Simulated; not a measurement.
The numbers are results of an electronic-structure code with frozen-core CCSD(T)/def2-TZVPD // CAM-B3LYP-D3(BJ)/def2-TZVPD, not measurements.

Input:
```yaml
crystal:
  periodic: [false, false, false]
  atoms:
    - { symbol: C, position_ang: [-1.33608, -0.077587, 0.12496] }
    - { symbol: O, position_ang: [-0.217396, 0.017593, -0.703906] }
    - { symbol: Si, position_ang: [1.319135, 0.145758, 0.003624] }
    - { symbol: O, position_ang: [1.475745, 1.216015, 1.118437] }
    - { symbol: H, position_ang: [-2.24328, -0.050162, -0.488336] }
    - { symbol: H, position_ang: [-1.344725, -1.019661, 0.69363] }
    - { symbol: H, position_ang: [-1.376676, 0.744869, 0.847191] }
    - { symbol: H, position_ang: [1.581572, -1.282036, 0.454625] }
    - { symbol: H, position_ang: [2.141708, 0.305214, -1.249282] }
basis:
  gaussian: { orbitals: def2-TZVPD }
correlation:
  method: ccsd_t
total_charge: -1
```

Output:

```
Functional definition: HF
1372 factors; integrals over basis functions are off by at most 8.3e-4 eV
mean field evaluation 1: about -13047.5784 eV, gradient 3.7e1 eV
mean field evaluation 2: about -13047.6879 eV, gradient 3.7e1 eV
mean field evaluation 4: about -13050.8554 eV, gradient 4.3e0 eV
mean field evaluation 8: about -13050.9158 eV, gradient 3.5e-1 eV
mean field evaluation 16: about -13047.5797 eV, gradient 3.7e1 eV
mean field -13050.91614939 eV, -479.6123222614 hartree, gradient 2.9e-6 eV, S^2 0.000000; 0 other end points of the search recorded, 0 dependent functions left out
8 core orbitals not correlated
reference -13050.91614939 eV, -479.6123222614 hartree; 13, 13 occupied and 184, 184 virtual orbitals, 1372 factors
second order -21.40617683 eV of doubles, -0.00000000 eV of singles
cycle   1  -21.38967043 eV  change    1.7e-2 eV  update   1.2e-1
cycle   2  -21.95051771 eV  change   -5.6e-1 eV  update   4.0e-2
cycle   3  -22.11826234 eV  change   -1.7e-1 eV  update   2.1e-2
cycle   4  -22.10930105 eV  change    9.0e-3 eV  update   5.7e-3
cycle   5  -22.10413164 eV  change    5.2e-3 eV  update   2.9e-3
cycle   6  -22.10546586 eV  change   -1.3e-3 eV  update   1.1e-3
cycle   7  -22.10562500 eV  change   -1.6e-4 eV  update   4.5e-4
cycle   8  -22.10535105 eV  change    2.7e-4 eV  update   1.9e-4
cycle   9  -22.10531210 eV  change    3.9e-5 eV  update   6.7e-5
cycle  10  -22.10539527 eV  change   -8.3e-5 eV  update   3.1e-5
cycle  11  -22.10535364 eV  change    4.2e-5 eV  update   1.3e-5
cycle  12  -22.10534695 eV  change    6.7e-6 eV  update   5.4e-6
perturbative correction -0.86209948 eV, -0.0316815714 hartree
Total energy: -13073.88359581 eV, -480.4563603496 hartree
```

Cost: very roughly 2.8 core-minutes.
